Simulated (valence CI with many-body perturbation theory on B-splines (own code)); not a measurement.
Results of a calculation; reference values are marked as such.
**Mt45+: what the settings do**

Level of theory: valence CI with perturbative core correlation (CI+MBPT): four valence electrons over a frozen Dirac-Fock core [Kr] 4d10 4f14, radial functions for each j: 6 s, 6 p, 5 d, 3 f, 1 g, with the one-electron correlation potential Σ1, the two-electron term Σ2, the three-electron term Σ3, Breit, model QED; selected CI, second order for the rest, scaled by the run's own slope (own B-spline code, finite nucleus).

The last digits are not significant, and no measured levels were compared; by estimate large intervals hold to a few tenths of a per cent, small ones and those within an open d or f shell to about a per cent. The list stops below the first excitations out of the core. The start configuration was taken from a lighter ion of the sequence.

The reference run has the lowest level (5s^2 5p1/2^2) J=0 and an ionisation energy of 2046.37 eV. Its largest variational space holds 4886 state functions.

Levels are named by their leading jj configuration (3d3/2^4 stands for four electrons in 3d with j = 3/2), which in mixed levels can hold well under half, so a name can repeat and another be missing.

Changed runs:
A. Breit term on → off
B. natural orbitals for correlation on → off; core polarisation of operators on → off
C. QED terms on → off; lowest core n in screening and Σ2 2 → 2
D. start configuration 5s2 5p2 → 5s2 6p2 (bad on purpose)

Excitation energies of the reference run in cm⁻¹, and shifts in cm⁻¹:

```tsv
Level	Reference	A	B	C
(5s^2 5p1/2 5p3/2) J=1	1778940	+19600	-180	-118
(5s^2 5p1/2 5p3/2) J=2	1806170	+19733	-135	-113
(5s 5p1/2^2 5p3/2) J=2	2627430	+8205	-250	+12618
(5s 5p1/2^2 5p3/2) J=1	2719050	+8330	-163	+12419
Ionisation energy (eV)	2046.37	+4.08	-0.08	+0.34
```

Run D: It gave no result: the start configuration must fill the lowest shells above the core. The program said: "6p is not the lowest shell of its kind above the core".

Time and hardware: 4 of the runs behind this needed 67 to 74 s of wall time each, on one thread of Arm Neoverse V1. The hosts were shared with other jobs.
